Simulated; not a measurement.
Ionisation ladder of silver, from Ag to Ag9+. Each ion is in the ground configuration listed by NIST, and IE = E(next ion) - E(this ion). Method: scalar-relativistic Kohn-Sham, LDA (Slater exchange, Perdew-Wang correlation), spin-polarised, spherical densities, finite nucleus; open shells are filled with parallel spins first (spin-orbit coupling, left out, can overturn this in heavy ions); Fermi nuclear charge, rms radius 4.5454 fm; computed with a radial shooting solver on a logarithmic mesh with Libxc functionals.

| species | configuration | E (hartree) | IE, Delta-SCF (eV) | -e(HOMO) (eV) | HOMO | <r> HOMO (bohr) | IE, NIST (eV) | kind | error (eV) |
|---|---|---|---|---|---|---|---|---|---|
| Ag | [Kr] 4d10 5s1 | -5311.03114 | 8.256 | 4.981 | 5s up | 3.09 | 7.576 | exp. | +0.680 |
| Ag+ | [Kr] 4d10 | -5310.72774 | 22.218 | 15.920 | 4d | 1.39 | 21.484 | exp. | +0.734 |
| Ag2+ | [Kr] 4d9 | -5309.91124 | 35.880 | 28.803 | 4d down | 1.31 | 34.8 | semi-emp. | +1.080 |
| Ag3+ | [Kr] 4d8 | -5308.59268 | 50.890 | 43.188 | 4d down | 1.25 | 49 | theory | +1.890 |
| Ag4+ | [Kr] 4d7 | -5306.72252 | 67.013 | 58.790 | 4d down | 1.20 | 65 | theory | +2.013 |
| Ag5+ | [Kr] 4d6 | -5304.25983 | 84.078 | 75.413 | 4d down | 1.16 | 82 | theory | +2.078 |
| Ag6+ | [Kr] 4d5 | -5301.17001 | 107.03 | 97.595 | 4d up | 1.12 | 106 | theory | +1.0 |
| Ag7+ | [Kr] 4d4 | -5297.23672 | 126.47 | 116.64 | 4d up | 1.08 | 125 | theory | +1.5 |
| Ag8+ | [Kr] 4d3 | -5292.58895 | 146.67 | 136.48 | 4d up | 1.05 | 145 | theory | +1.6 |
| Ag9+ | [Kr] 4d2 | -5287.19879 | 167.57 | 157.04 | 4d up | 1.03 | 167 | theory | +0.6 |

Reference values: NIST Atomic Spectra Database (exp. = measured, semi-emp. = semi-empirical, theory = theoretical value adopted there). The ionisation energy per charge of the ion left behind rises most, in proportion, at Ag+ ([Kr] 4d10), from 8.256 to 11.109 eV. Against the entries that are not theoretical the mean signed error is +5.2 % and the largest +9.0 %. Open shells are spherical and high-spin; term and fine-structure splittings are not resolved.

Timing: 11 timed runs behind this took 0.17 to 3.5 s of wall time each (median 0.18 s), on one thread (processor not recorded).
